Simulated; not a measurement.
All-electron atom: the neodymium ion Nd21+ in [Kr] 4d2 5s1 (not the ground configuration). Method: Dirac Kohn-Sham, revPBE, spin-unpolarised, spherical densities, finite nucleus; open shells fill j = l - 1/2 first; Fermi nuclear charge, rms radius 4.9123 fm; computed with a radial shooting solver on a logarithmic mesh with Libxc functionals.

Spin-orbit splittings of the eigenvalues, e(l+1/2) - e(l-1/2), with zeta = 2 splitting/(2l+1) and mean radii in bohr:

[
 {"shell": "2p", "occ.": "6", "splitting (eV)": "520.3", "zeta (eV)": "346.9", "<r> j=l-1/2": "0.08418", "<r> j=l+1/2": "0.09058"},
 {"shell": "3p", "occ.": "6", "splitting (eV)": "105.5", "zeta (eV)": "70.33", "<r> j=l-1/2": "0.2538", "<r> j=l+1/2": "0.2659"},
 {"shell": "3d", "occ.": "10", "splitting (eV)": "22.98", "zeta (eV)": "9.191", "<r> j=l-1/2": "0.2367", "<r> j=l+1/2": "0.2405"},
 {"shell": "4p", "occ.": "6", "splitting (eV)": "27.98", "zeta (eV)": "18.65", "<r> j=l-1/2": "0.5721", "<r> j=l+1/2": "0.5921"},
 {"shell": "4d", "occ.": "2", "splitting (eV)": "5.701", "zeta (eV)": "2.281", "<r> j=l-1/2": "0.5991", "<r> j=l+1/2": "0.6049"},
 {"shell": "5p", "occ.": "0", "splitting (eV)": "10.38", "zeta (eV)": "6.918", "<r> j=l-1/2": "1.059", "<r> j=l+1/2": "1.087"}
]

Cost: the calculation behind this needed 0.12 s of wall time on one thread (processor not recorded).
